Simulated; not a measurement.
A set of 12 reactions (group exchange), with CCSD(T)/CBS values in kJ/mol:

| reaction | ΔE |
| --- | --- |
| `C=C(F)BS` + SiH₄ → `C=C(F)B[SiH3]` + H₂S | 111.5 |
| `F[SiH2][AlH][GeH3]` + `OC1BC1` → `OC1([SiH2]F)BC1` + `[AlH2][GeH3]` | -17.8 |
| `C[O][In]([NH2])[F]` + CH₄ → `C[O][In]([CH3])[NH2]` + H–F | 70.3 |
| `CC[BH][AlH][CH3]` + CH₃NH₂ → `CCBCN` + `[CH3][AlH2]` | -40.9 |
| `C[S][Cd][OH]` + `OC(O)F` → `CC(O)(O)F` + `[OH][Cd][SH]` | -57.4 |
| `CO[Si](O)(Cl)Cl` + `COCF` → `CO[Si](F)(Cl)Cl` + `COCO` | -31.8 |
| `OC[SeH]` + `[GaH3]` → `[GaH2][SeH]` + CH₃OH | -160.4 |
| `C=C=C(O)[SiH2]O` + `COC` → `COC[SiH2]O` + `C=C=CO` | 27.8 |
| `C[O][Sb]([SiH3])[O]C` + CH₄ → `C[O][Sb]([CH3])[O]C` + SiH₄ | 22.4 |
| `B/C=C/B` + `[CH3][SbH2]` → `[BH2][SbH][CH3]` + `BC=C` | 1.8 |
| `O[AsH][SiH3]` + `NCOC=O` → `O=COC[SiH3]` + `N[AsH]O` | -5.9 |
| `C[O][AlH][SeH]` + `CC` → `C[CH2][AlH][SeH]` + CH₃OH | 144.8 |

Isolated molecules relaxed with PBE0-D4/def2-TZVP; ΔE leaves out vibrations. CBS: MP2 limit from def2 TZ/QZ plus the TZ coupled-cluster correction, frozen cores. This one scheme is used for every species. DFT in def2-TZVPP. B3LYP here is the variant with VWN-RPA as its local correlation; programs differ in this. def2 core potentials past Kr. For As, Cd, Ga, Ge, In, Sb, Se outer-core shells are correlated without core-valence functions, which leaves a few kJ/mol of doubt a bond. Scalar relativity is left out up to krypton. Each species was taken in one conformer, which may not be the lowest.

Problem. Give the mean, mean absolute and largest difference (level minus CCSD(T)/CBS, kJ/mol) for: B3LYP-D4, ωB97X-V, PBE, PBE0, B3LYP, HF/def2-TZVPP, MP2/def2-TZVPP, CCSD/def2-TZVPP, CCSD(T)/def2-TZVPP, HF/def2-QZVPP, SCS-MP2/def2-QZVPP, HF/CBS(def2), MP2/CBS(def2), CCSD/CBS(def2). (Best estimate.)

Solution. Computed: 
| level | mean | mean absolute | largest |
| --- | --- | --- | --- |
| B3LYP-D4 | 4.4 | 4.9 | 11.5 |
| ωB97X-V | 2.2 | 3.5 | 11.9 |
| PBE | 5.8 | 7.1 | 14.7 |
| PBE0 | 4.2 | 5.1 | 13.2 |
| B3LYP | 5.9 | 6.0 | 17.5 |
| HF/def2-TZVPP | 4.9 | 7.4 | 23.9 |
| MP2/def2-TZVPP | -0.5 | 4.4 | 10.3 |
| CCSD/def2-TZVPP | 0.5 | 1.7 | -4.3 |
| CCSD(T)/def2-TZVPP | 0.4 | 1.5 | 4.1 |
| HF/def2-QZVPP | 5.0 | 7.4 | 25.4 |
| SCS-MP2/def2-QZVPP | 0.9 | 4.1 | 6.4 |
| HF/CBS(def2) | 5.0 | 7.3 | 25.6 |
| MP2/CBS(def2) | -0.9 | 4.0 | 8.8 |
| CCSD/CBS(def2) | 0.1 | 1.2 | 2.1 |

The largest T1 diagnostic in the set is 0.016, for `C[O][In]([NH2])[F]` (customary mark 0.02).

CCSD(T)/CBS is a level of theory with its own doubt, and the functionals carry their triple-zeta basis error, so these figures describe this set and don't rank the functionals.

Wall-clock times of runs on species here (2 to 15 atoms): PBE0-D4/def2-TZVPP single point (45 runs), 0.15 to 11 s each on 2 to 4 threads, plus one NVIDIA H100 GPU for 4 of the runs; wB97X-V/def2-TZVPP single point (45 runs), 0.4 to 13 s each on 2 to 4 threads, plus one NVIDIA H100 GPU for 4 of the runs; CCSD(T)/def2-QZVPP single point (9 runs), 0.75 s to 6.2 min each on 2 threads, plus one NVIDIA H100 GPU for one of the runs; PBE0-D4/def2-TZVP vibrational analysis (34 runs), 1.2 s to 3 min each on 2 to 4 threads, plus one NVIDIA H100 GPU for 3 of the runs. They ran on various AMD EPYC, Arm Neoverse and Intel Xeon processors (where recorded). Some hosts and some GPUs were shared, and the program was a development build.
